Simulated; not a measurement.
The same group exchange along the group O, S, Se.

Isolated molecules relaxed with PBE0-D4/def2-TZVP; ΔE leaves out vibrations. CCSD(T)/CBS adds triple-zeta CCSD(T) − MP2 to the extrapolated MP2 energy (def2 sets, frozen cores). This one scheme is used for every species. DFT in def2-TZVPP. For Ge, Se outer-core shells are correlated without core-valence functions, which leaves a few kJ/mol of doubt a bond. Scalar relativity is left out up to krypton. One conformer a species, not always the lowest.

| reaction | CCSD(T)/CBS(def2) (kcal/mol) |
| --- | --- |
| `C[O][GeH2][CH3]` + `CCl` → `[CH3][GeH2][CH2]Cl` + CH₃OH | ? |
| `C[S][GeH2][CH3]` + `CCl` → `[CH3][GeH2][CH2]Cl` + CH₃SH | 15.4 |
| `[CH3][GeH2][Se]C` + `CCl` → `[CH3][GeH2][CH2]Cl` + `C[SeH]` | 18.6 |

(1) Fill in the missing values. (Estimate.)

Largest T1 diagnostic: 0.011, for `C[O][GeH2][CH3]`.

Answers

(1) The calculation gave: `C[O][GeH2][CH3]` + `CCl` → `[CH3][GeH2][CH2]Cl` + CH₃OH: +11.0 kcal/mol.

Wall times of runs on species here: PBE0-D4/def2-TZVP vibrational analysis (7 runs), 7.5 s to 7.1 min each. They ran on 2 to 4 threads of AMD EPYC 9R45 or Intel Xeon 6975P-C (where recorded). Some shared hosts; development build.
